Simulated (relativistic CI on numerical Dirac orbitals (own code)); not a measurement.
Method of calculation: Dirac-Coulomb-Breit CI, orbitals from a KLI potential per configuration, QED by a radiative potential, unscaled Slater integrals (own radial code, finite nucleus).

The strongest absorption lines from the ground level of an ion, among the configurations computed and to levels below about 1840 eV (vacuum wavelength in Å, gf): 10.652 (2.1), 10.676 (2.6), 10.698 (3.9), 10.986 (0.099), 11.723 (0.77), 25.895 (2.8), 26.248 (1.4), 27.753 (0.22).

Question: Which ion is it?
A. Lv LXXXII
B. Ds LXXVI
C. Cf LXIV
D. Ds LXXIV

Answer: B. Ds LXXVI has 35 electrons and the ground level 4s²4p⁵ ²P°3/2; the strongest line goes to 4s²4p⁴4d ²D5/2. The pattern of lines fixes the number of electrons, and along that sequence the line energies rise steadily with the charge (about as its square where n changes within one kind of shell, about linearly where n is kept but much faster in heavy ions where fine structure, which grows about as Z⁴, sets the gap, and irregularly where shells cross), which fixes Z. Configurations outside the model, such as inner-shell arrays, can give stronger lines. At this charge energies of transitions that change n are usually good to better than 1 %, and those within a shell (Δn = 0) to a few per cent.

LS names give the leading component of a level, which can be under half, so a name can repeat, a term be missing and a line seem to break the LS rules.

Run time: the calculation behind this took 2.3 s (wall time) on one thread of Arm Neoverse N1. The host was shared with other jobs.
